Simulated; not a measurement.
Values are calculated unless marked as measured or tabulated.
Task: Code: a radial shooting solver on a logarithmic mesh with Libxc functionals. Model: non-relativistic Kohn-Sham, LB94 model potential, spin-polarised, spherical densities, point nucleus. Response by self-consistent Sternheimer equations with the Hartree and adiabatic LDA kernel. For heavy and open-shell atoms this level of theory can miss by tens of per cent. Estimate the static dipole polarisabilities of Cs7+ ([Kr] 4d10 5s2) and Sb3+ ([Kr] 4d10 5s2) and the C6 coefficients of the three pairs.

Result: alpha = 4.133 and 10.60 bohr^3; C6 = 11.82 (Cs7+-Cs7+), 23.64 (Cs7+-Sb3+), 48.96 (Sb3+-Sb3+) hartree bohr^6.

Of two timed runs behind this, the shorter took 0.99 s of wall time and the longer 1.1 s, on one thread (processor not recorded).
